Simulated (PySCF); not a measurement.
PySCF job for Be(Me) (CH3Be), SMILES [Be][CH3], multiplicity 2, M06-2X/def2-TZVPD. The structure is a stationary point at PBE-D3(BJ)/def2-TZVPD. The multiplicity is an assumed one; other spin states were not compared. The isomer is the one that the SMILES or the coordinates give; other isomers of the formula were not compared.

```python
import numpy as np
from pyscf import gto, scf, dft, lo
from pyscf.data import radii
from pyscf.prop.polarizability import uks as pol

mol = gto.M(
    atom='''
    Be    0.00000000    0.00000000   -1.26194414
    C     0.00000000    0.00000000    0.42574484
    H     0.88853466    0.51299572    0.83110251
    H    -0.00000000   -1.02599145    0.83110250
    H    -0.88853466    0.51299572    0.83110250
    ''',
    basis='def2-TZVPD',
    charge=0,
    spin=1,
    max_memory=1600,
    verbose=4,
)
mf = dft.UKS(mol, xc='m06-2x').density_fit(auxbasis='def2-universal-jkfit')
mf.grids.level = 4
mf.conv_tol = 1e-10
mf.max_cycle = 100
mf.kernel()
fine, coarse = mf.grids, dft.Grids(mol).set(level=1).build(with_non0tab=True)
for _ in range(3):  # follow internal instabilities
    mf.grids = coarse
    mo, _, stable, _ = mf.stability(return_status=True, nroots=4)
    mf.grids = fine
    if stable:
        break
    mf.kernel(mf.make_rdm1(mo, mf.mo_occ))
mf.analyze()

# [left out here: the lines that compute and print the populations, bond orders and multipoles]
```

Program output:

```
[...]
MO #38  energy= 0.512094291248529  | 0.483226753641548  occ= 0 | 0
MO #39  energy= 0.517040384257917  | 0.501815504928281  occ= 0 | 0
MO #40  energy= 0.565422744257892  | 0.50181662945397   occ= 0 | 0
MO #41  energy= 0.565424336077961  | 0.507720928136166  occ= 0 | 0
MO #42  energy= 0.667012270841277  | 0.605840677384746  occ= 0 | 0
MO #43  energy= 0.676199020494844  | 0.605840730836683  occ= 0 | 0
MO #44  energy= 0.676199607602185  | 0.619621831170477  occ= 0 | 0
MO #45  energy= 0.764925812329317  | 0.723240092223531  occ= 0 | 0
MO #46  energy= 0.769916957576475  | 0.751086042728836  occ= 0 | 0
MO #47  energy= 0.769919159153905  | 0.751089530480809  occ= 0 | 0
MO #48  energy= 0.805097003228946  | 0.781921238909588  occ= 0 | 0
MO #49  energy= 0.939041383382808  | 0.917041644601659  occ= 0 | 0
MO #50  energy= 0.939041945633603  | 0.91704230546435   occ= 0 | 0
MO #51  energy= 1.0815752455319    | 1.07454023153573   occ= 0 | 0
MO #52  energy= 1.08157708000197   | 1.07454207279711   occ= 0 | 0
MO #53  energy= 1.22663051474429   | 1.21788722770505   occ= 0 | 0
MO #54  energy= 1.66442609449619   | 1.66461961988946   occ= 0 | 0
MO #55  energy= 1.72305596803001   | 1.72198123934725   occ= 0 | 0
MO #56  energy= 1.72306058266371   | 1.72198552743004   occ= 0 | 0
MO #57  energy= 1.77777526961461   | 1.77460134604821   occ= 0 | 0
MO #58  energy= 1.94395438560323   | 1.93624421911405   occ= 0 | 0
MO #59  energy= 1.94396331622665   | 1.93625424964095   occ= 0 | 0
MO #60  energy= 1.95649753158903   | 1.9442225230187    occ= 0 | 0
MO #61  energy= 2.17766673908397   | 2.17670868471702   occ= 0 | 0
MO #62  energy= 2.2408659977882    | 2.23962800835242   occ= 0 | 0
MO #63  energy= 2.24086666228204   | 2.23962899688042   occ= 0 | 0
MO #64  energy= 2.3733141505386    | 2.36740030334655   occ= 0 | 0
MO #65  energy= 2.49549048959336   | 2.49546997600111   occ= 0 | 0
MO #66  energy= 2.49549811353929   | 2.49547671511018   occ= 0 | 0
MO #67  energy= 2.6510718410234    | 2.64983312554945   occ= 0 | 0
MO #68  energy= 2.65109253241324   | 2.6498562404768    occ= 0 | 0
MO #69  energy= 2.88884245008932   | 2.89326353843353   occ= 0 | 0
MO #70  energy= 3.07416079277069   | 3.07035616748287   occ= 0 | 0
MO #71  energy= 3.15831715467904   | 3.16057660987529   occ= 0 | 0
MO #72  energy= 3.15831828076207   | 3.16057687507439   occ= 0 | 0
MO #73  energy= 3.19456543070327   | 3.19462723172325   occ= 0 | 0
MO #74  energy= 3.19456931599261   | 3.194630133362     occ= 0 | 0
MO #75  energy= 3.31972837528201   | 3.32147357119538   occ= 0 | 0
MO #76  energy= 3.51718368928776   | 3.52038234964177   occ= 0 | 0
MO #77  energy= 3.57943379666824   | 3.58068866120536   occ= 0 | 0
MO #78  energy= 3.57944071421814   | 3.58069787256896   occ= 0 | 0
MO #79  energy= 4.27397121400759   | 4.27537888184167   occ= 0 | 0
MO #80  energy= 4.27407066479315   | 4.27548549535614   occ= 0 | 0
MO #81  energy= 4.41475915768817   | 4.41421757074429   occ= 0 | 0
MO #82  energy= 5.66160570223107   | 5.65695880915225   occ= 0 | 0
MO #83  energy= 5.66160594013065   | 5.65695902710921   occ= 0 | 0
MO #84  energy= 6.09506814596624   | 6.05035710551395   occ= 0 | 0
MO #85  energy= 7.52982549603675   | 7.53372483989075   occ= 0 | 0
MO #86  energy= 22.3584203199317   | 22.3589092528592   occ= 0 | 0

To work with the spin densities directly, `use mulliken_meta_spin()` only printing them here.

 ** Mulliken spin pop alpha/beta on meta-lowdin orthogonal AOs **
 ** Mulliken Spin Density (per AO)  **
spin_pop of  0 Be 1s        0.00007
spin_pop of  0 Be 2s        0.65712
spin_pop of  0 Be 3s        0.00861
spin_pop of  0 Be 4s        0.00018
spin_pop of  0 Be 5s        0.00009
spin_pop of  0 Be 2px       0.00016
spin_pop of  0 Be 2py       0.00016
spin_pop of  0 Be 2pz       0.08540
spin_pop of  0 Be 3px       0.00009
spin_pop of  0 Be 3py       0.00009
spin_pop of  0 Be 3pz       0.00158
spin_pop of  0 Be 4px      -0.00000
spin_pop of  0 Be 4py      -0.00000
spin_pop of  0 Be 4pz       0.00117
spin_pop of  0 Be 5px       0.00003
spin_pop of  0 Be 5py       0.00003
spin_pop of  0 Be 5pz       0.00274
spin_pop of  0 Be 3dxy     -0.00000
spin_pop of  0 Be 3dyz      0.00000
spin_pop of  0 Be 3dz^2     0.01756
spin_pop of  0 Be 3dxz      0.00000
spin_pop of  0 Be 3dx2-y2   -0.00000
spin_pop of  1 C 1s        0.00000
spin_pop of  1 C 2s        0.05564
spin_pop of  1 C 3s        0.00738
spin_pop of  1 C 4s        0.00280
spin_pop of  1 C 5s        0.00285
spin_pop of  1 C 6s        0.00088
spin_pop of  1 C 2px       0.00353
spin_pop of  1 C 2py       0.00353
spin_pop of  1 C 2pz       0.10853
spin_pop of  1 C 3px       0.00001
spin_pop of  1 C 3py       0.00001
spin_pop of  1 C 3pz       0.01268
spin_pop of  1 C 4px      -0.00000
spin_pop of  1 C 4py      -0.00000
spin_pop of  1 C 4pz       0.00592
spin_pop of  1 C 3dxy     -0.00000
spin_pop of  1 C 3dyz      0.00000
spin_pop of  1 C 3dz^2     0.00575
spin_pop of  1 C 3dxz      0.00000
spin_pop of  1 C 3dx2-y2   -0.00000
spin_pop of  1 C 4dxy      0.00000
spin_pop of  1 C 4dyz     -0.00003
spin_pop of  1 C 4dz^2     0.00021
spin_pop of  1 C 4dxz     -0.00003
spin_pop of  1 C 4dx2-y2    0.00000
spin_pop of  1 C 5dxy      0.00000
spin_pop of  1 C 5dyz     -0.00001
spin_pop of  1 C 5dz^2     0.00719
spin_pop of  1 C 5dxz     -0.00001
spin_pop of  1 C 5dx2-y2    0.00000
spin_pop of  1 C 4f-3      0.00004
spin_pop of  1 C 4f-2     -0.00000
spin_pop of  1 C 4f-1      0.00000
spin_pop of  1 C 4f+0      0.00047
spin_pop of  1 C 4f+1      0.00000
spin_pop of  1 C 4f+2     -0.00000
spin_pop of  1 C 4f+3     -0.00000
spin_pop of  2 H 1s       -0.00250
spin_pop of  2 H 2s        0.00204
spin_pop of  2 H 3s        0.00001
spin_pop of  2 H 2px       0.00010
spin_pop of  2 H 2py       0.00004
spin_pop of  2 H 2pz       0.00053
spin_pop of  2 H 3px       0.00019
spin_pop of  2 H 3py       0.00007
spin_pop of  2 H 3pz       0.00205
spin_pop of  3 H 1s       -0.00250
spin_pop of  3 H 2s        0.00204
spin_pop of  3 H 3s        0.00001
spin_pop of  3 H 2px       0.00000
spin_pop of  3 H 2py       0.00014
spin_pop of  3 H 2pz       0.00053
spin_pop of  3 H 3px       0.00001
spin_pop of  3 H 3py       0.00025
spin_pop of  3 H 3pz       0.00205
spin_pop of  4 H 1s       -0.00250
spin_pop of  4 H 2s        0.00204
spin_pop of  4 H 3s        0.00001
spin_pop of  4 H 2px       0.00010
spin_pop of  4 H 2py       0.00004
spin_pop of  4 H 2pz       0.00053
spin_pop of  4 H 3px       0.00019
spin_pop of  4 H 3py       0.00007
spin_pop of  4 H 3pz       0.00205
 ** Mulliken Spin Density (per atom)  **
spin density of  0 Be =      0.77507
spin density of  1 C =      0.21734
spin density of  2 H =      0.00253
spin density of  3 H =      0.00253
spin density of  4 H =      0.00253
 ** Mulliken pop alpha/beta on meta-lowdin orthogonal AOs **
 ** Mulliken pop       alpha | beta **
pop of  0 Be 1s        0.99997 | 0.99990
pop of  0 Be 2s        0.90121 | 0.24409
pop of  0 Be 3s        0.00964 | 0.00103
pop of  0 Be 4s        0.00021 | 0.00002
pop of  0 Be 5s        0.00015 | 0.00006
pop of  0 Be 2px       0.00197 | 0.00181
pop of  0 Be 2py       0.00197 | 0.00181
pop of  0 Be 2pz       0.09756 | 0.01216
pop of  0 Be 3px       0.00057 | 0.00049
pop of  0 Be 3py       0.00057 | 0.00049
pop of  0 Be 3pz       0.00469 | 0.00311
pop of  0 Be 4px       0.00000 | 0.00000
pop of  0 Be 4py       0.00000 | 0.00000
pop of  0 Be 4pz       0.00148 | 0.00031
pop of  0 Be 5px       0.00017 | 0.00014
pop of  0 Be 5py       0.00017 | 0.00014
pop of  0 Be 5pz       0.00342 | 0.00068
pop of  0 Be 3dxy      0.00003 | 0.00003
pop of  0 Be 3dyz      0.00000 | 0.00000
pop of  0 Be 3dz^2     0.01822 | 0.00065
pop of  0 Be 3dxz      0.00000 | 0.00000
pop of  0 Be 3dx2-y2    0.00003 | 0.00003
pop of  1 C 1s        0.99997 | 0.99997
pop of  1 C 2s        0.62547 | 0.56983
pop of  1 C 3s        0.00831 | 0.00093
pop of  1 C 4s        0.00418 | 0.00138
pop of  1 C 5s        0.00316 | 0.00032
pop of  1 C 6s        0.00091 | 0.00003
pop of  1 C 2px       0.57389 | 0.57035
pop of  1 C 2py       0.57389 | 0.57036
pop of  1 C 2pz       0.79628 | 0.68775
pop of  1 C 3px       0.00003 | 0.00003
pop of  1 C 3py       0.00003 | 0.00003
pop of  1 C 3pz       0.01494 | 0.00225
pop of  1 C 4px       0.00001 | 0.00001
pop of  1 C 4py       0.00001 | 0.00001
pop of  1 C 4pz       0.00702 | 0.00110
pop of  1 C 3dxy      0.00035 | 0.00035
pop of  1 C 3dyz      0.00000 | 0.00000
pop of  1 C 3dz^2     0.00729 | 0.00154
pop of  1 C 3dxz      0.00000 | 0.00000
pop of  1 C 3dx2-y2    0.00035 | 0.00035
pop of  1 C 4dxy      0.00008 | 0.00008
pop of  1 C 4dyz      0.00046 | 0.00049
pop of  1 C 4dz^2     0.00030 | 0.00009
pop of  1 C 4dxz      0.00046 | 0.00049
pop of  1 C 4dx2-y2    0.00008 | 0.00008
pop of  1 C 5dxy      0.00001 | 0.00001
pop of  1 C 5dyz      0.00009 | 0.00009
pop of  1 C 5dz^2     0.00863 | 0.00144
pop of  1 C 5dxz      0.00009 | 0.00009
pop of  1 C 5dx2-y2    0.00001 | 0.00001
pop of  1 C 4f-3      0.00039 | 0.00035
pop of  1 C 4f-2      0.00001 | 0.00001
pop of  1 C 4f-1      0.00001 | 0.00001
pop of  1 C 4f+0      0.00104 | 0.00057
pop of  1 C 4f+1      0.00001 | 0.00001
pop of  1 C 4f+2      0.00001 | 0.00001
pop of  1 C 4f+3      0.00000 | 0.00000
pop of  2 H 1s        0.43534 | 0.43784
pop of  2 H 2s        0.00304 | 0.00100
pop of  2 H 3s        0.00098 | 0.00097
pop of  2 H 2px       0.00028 | 0.00017
pop of  2 H 2py       0.00009 | 0.00006
pop of  2 H 2pz       0.00093 | 0.00040
pop of  2 H 3px       0.00026 | 0.00007
pop of  2 H 3py       0.00012 | 0.00005
pop of  2 H 3pz       0.00236 | 0.00031
pop of  3 H 1s        0.43533 | 0.43783
pop of  3 H 2s        0.00304 | 0.00100
pop of  3 H 3s        0.00098 | 0.00097
pop of  3 H 2px       0.00000 | 0.00000
pop of  3 H 2py       0.00037 | 0.00023
pop of  3 H 2pz       0.00093 | 0.00040
pop of  3 H 3px       0.00006 | 0.00004
pop of  3 H 3py       0.00033 | 0.00008
pop of  3 H 3pz       0.00236 | 0.00031
pop of  4 H 1s        0.43534 | 0.43784
pop of  4 H 2s        0.00304 | 0.00100
pop of  4 H 3s        0.00098 | 0.00097
pop of  4 H 2px       0.00028 | 0.00017
pop of  4 H 2py       0.00009 | 0.00006
pop of  4 H 2pz       0.00093 | 0.00040
pop of  4 H 3px       0.00026 | 0.00007
pop of  4 H 3py       0.00012 | 0.00005
pop of  4 H 3pz       0.00236 | 0.00031
In total             7.00000 | 6.00000
 [note: PySCF takes these on meta-Lowdin orbitals]
 ** Mulliken atomic charges   ( Nelec_alpha | Nelec_beta ) **
charge of  0Be =      0.69105  (     2.04201      1.26694 )
charge of  1C =     -1.03821  (     3.62777      3.41043 )
charge of  2H =      0.11572  (     0.44341      0.44088 )
charge of  3H =      0.11572  (     0.44341      0.44087 )
charge of  4H =      0.11572  (     0.44341      0.44088 )
Dipole moment(X, Y, Z, Debye): -0.00000, -0.00001,  0.26210
Mulliken charges [-0.0088 -0.4765  0.1618  0.1618  0.1618] spin [ 0.8805  0.1977 -0.0261 -0.0261 -0.0261]
lowdin charges [ 0.3587 -0.3118 -0.0156 -0.0156 -0.0156] spin [0.8202 0.1747 0.0017 0.0017 0.0017]
meta_lowdin charges [ 0.6911 -1.0382  0.1157  0.1157  0.1157] spin [0.7751 0.2173 0.0025 0.0025 0.0025]
bond order Be1-C2: Mayer 1.108, Wiberg (Lowdin) 1.151
bond order Be1-H3: Mayer 0.078, Wiberg (Lowdin) 0.165
bond order C2-H3: Mayer 0.991, Wiberg (Lowdin) 1.013
bond order Be1-H4: Mayer 0.078, Wiberg (Lowdin) 0.165
bond order C2-H4: Mayer 0.991, Wiberg (Lowdin) 1.013
bond order H3-H4: Mayer -0.020, Wiberg (Lowdin) 0.143
bond order Be1-H5: Mayer 0.078, Wiberg (Lowdin) 0.165
bond order C2-H5: Mayer 0.991, Wiberg (Lowdin) 1.013
bond order H3-H5: Mayer -0.020, Wiberg (Lowdin) 0.143
bond order H4-H5: Mayer -0.020, Wiberg (Lowdin) 0.143
dipole / D [-0.     -0.      0.2621] traceless quadrupole (Buckingham) / D A [[ 1.9964 -0.      0.    ]
 [-0.      1.9965 -0.    ]
 [ 0.     -0.     -3.993 ]]
ESP charges [-0.1032  0.5546 -0.1511 -0.1493 -0.1511]
Isotropic polarizability 44.2355704867
Polarizability anisotropy 1.59522000091
```

The calculation finished and met its thresholds.

Cost: very roughly 70 core-seconds.
